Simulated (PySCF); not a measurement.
Isomers of C7H14Si2, one GFN2-xTB conformer each. Single-point energies are computed at PBE0/pcSseg-1 (PySCF, gas phase, no added dispersion term), electronic only.

Problem. Rank them by PBE0/pcSseg-1 energy, lowest first (kcal/mol).
A. `[CH2:1]=[CH:2][C@H:3]1[SiH2:4][CH:5]=[C:6]1[CH2:7][CH2:8][SiH3:9]` with C1–C2–C3–Si4 123°, C5–C6–C7–C8 107°, C6–C7–C8–Si9 -177°
B. `[CH:1]#[C:2][C@@H:3]([CH2:4][SiH3:5])[CH2:6][SiH2:7][CH:8]=[CH2:9]` with C2–C3–C4–Si5 -63°, C2–C3–C6–Si7 66°, C3–C6–Si7–C8 59°, C6–Si7–C8–C9 -95°
C. `[CH:1]#[C:2][Si@@H:3]([SiH2:4][CH3:5])[CH:6]1[CH2:7][CH2:8][CH2:9]1` with C2–Si3–Si4–C5 -59°, C2–Si3–C6–C7 -64°, Si3–C6–C7–C8 132°, C6–C7–C8–C9 -11°, C7–C8–C9–C6 11°, Si3–C6–C9–C8 -131°
D. `[CH2:1]=[CH:2][C@@H:3]([CH3:4])[C:5]1=[CH:6][SiH2:7][CH2:8][SiH2:9]1` with C1–C2–C3–C4 124°, C2–C3–C5–C6 118°
E. `[CH3:1][CH2:2][CH2:3][C:4]1=[CH:5][SiH2:6][CH:7]=[CH:8][SiH2:9]1` with C1–C2–C3–C4 62°, C2–C3–C4–C5 -115°, C4–C5–Si6–C7 19°, C5–Si6–C7–C8 -19°, C7–C8–Si9–C4 21°, C3–C4–Si9–C8 160°
F. `[CH2:1]=[CH:2][SiH2:3][C@@H:4]([CH3:5])[C:6]1=[CH:7][SiH2:8][CH2:9]1` with C1–C2–Si3–C4 -142°, C2–Si3–C4–C5 -176°, Si3–C4–C6–C7 99°
G. `[CH3:1][C:2]#[C:3][CH2:4][C@H:5]1[CH2:6][CH2:7][SiH2:8][SiH2:9]1` with C3–C4–C5–C6 -61°, C4–C5–C6–C7 177°, C5–C6–C7–Si8 -53°, C6–C7–Si8–Si9 28°, C7–Si8–Si9–C5 -2°
H. `[SiH3:1][CH2:2][C:3]1=[C:4]([CH:5]2[CH2:6][CH2:7]2)[SiH2:8][CH2:9]1` with Si1–C2–C3–C4 -90°, C3–C4–C5–C6 -148°

Solution. D (0.0), E (2.1), G (20.5), F (23.1), H (24.6), A (28.7), C (31.7), B (49.7).

As drawn, the highest has a C≡C bond, which the lowest lacks. Neighbours under 2.5 kcal/mol apart (C=C[C@@H](C)C1=C[SiH2]C[SiH2]1 and CCCC1=C[SiH2]C=C[SiH2]1; C=C[SiH2][C@@H](C)C1=C[SiH2]C1 and [SiH3]CC1=C(C2CC2)[SiH2]C1) can change places with a better method, another conformer or zero-point energy. GFN2-xTB itself gives, in the same order: 1.7, 0.8, 4.2, 21.0, 0.0, 12.0, 27.9, 32.7. GFN2-xTB puts [SiH3]CC1=C(C2CC2)[SiH2]C1 lowest instead; measured from each level's own lowest isomer, the values differ by up to 24.6 kcal/mol ([SiH3]CC1=C(C2CC2)[SiH2]C1: 0.0 against 24.6).

Problem. Which frontier levels, dipoles and rotational constants go with these structures?

Solution. 
```json
{"SMILES": "C=C[C@@H](C)C1=C[SiH2]C[SiH2]1", "HOMO (eV, PBE0/pcSseg-1)": "-7.37", "LUMO (eV)": "-0.56", "dipole (D)": "0.30", "A, B, C (MHz)": "1929, 702.6, 648.2"}
{"SMILES": "CCCC1=C[SiH2]C=C[SiH2]1", "HOMO (eV, PBE0/pcSseg-1)": "-7.55", "LUMO (eV)": "-0.86", "dipole (D)": "0.56", "A, B, C (MHz)": "1889, 774.9, 626.3"}
{"SMILES": "CC#CC[C@H]1CC[SiH2][SiH2]1", "HOMO (eV, PBE0/pcSseg-1)": "-7.14", "LUMO (eV)": "0.14", "dipole (D)": "0.73", "A, B, C (MHz)": "1765, 639.6, 622.0"}
{"SMILES": "C=C[SiH2][C@@H](C)C1=C[SiH2]C1", "HOMO (eV, PBE0/pcSseg-1)": "-6.93", "LUMO (eV)": "-0.45", "dipole (D)": "0.54", "A, B, C (MHz)": "1552, 765.2, 574.2"}
{"SMILES": "[SiH3]CC1=C(C2CC2)[SiH2]C1", "HOMO (eV, PBE0/pcSseg-1)": "-6.35", "LUMO (eV)": "0.19", "dipole (D)": "0.62", "A, B, C (MHz)": "1475, 814.0, 595.6"}
{"SMILES": "C=C[C@H]1[SiH2]C=C1CC[SiH3]", "HOMO (eV, PBE0/pcSseg-1)": "-6.83", "LUMO (eV)": "-0.28", "dipole (D)": "0.29", "A, B, C (MHz)": "1884, 596.3, 478.6"}
{"SMILES": "C#C[Si@@H]([SiH2]C)C1CCC1", "HOMO (eV, PBE0/pcSseg-1)": "-7.46", "LUMO (eV)": "-0.27", "dipole (D)": "0.27", "A, B, C (MHz)": "1733, 699.5, 575.3"}
{"SMILES": "C#C[C@@H](C[SiH3])C[SiH2]C=C", "HOMO (eV, PBE0/pcSseg-1)": "-7.68", "LUMO (eV)": "-0.37", "dipole (D)": "0.61", "A, B, C (MHz)": "1697, 571.3, 548.5"}
```

Problem. As an exercise, what shares would exp(−E/RT) give at 500 K from these electronic energies alone (no entropy, no degeneracies)?

Solution. RT = 0.994 kcal/mol: C=C[C@@H](C)C1=C[SiH2]C[SiH2]1 89.6 %, CCCC1=C[SiH2]C=C[SiH2]1 10.4 %, CC#CC[C@H]1CC[SiH2][SiH2]1 under 0.1 %, C=C[SiH2][C@@H](C)C1=C[SiH2]C1 under 0.1 %, [SiH3]CC1=C(C2CC2)[SiH2]C1 under 0.1 %, C=C[C@H]1[SiH2]C=C1CC[SiH3] under 0.1 %, C#C[Si@@H]([SiH2]C)C1CCC1 under 0.1 %, C#C[C@@H](C[SiH3])C[SiH2]C=C under 0.1 %.

Run times: 8 timed runs behind this (PBE0/pcSseg-1 NMR shielding; inputs of 23 atoms) took 39 s to 3.1 min of wall time each (median 96 s), on one thread of various Arm Neoverse and Intel Xeon processors (where recorded). Some hosts were shared with other jobs, which can slow a run.
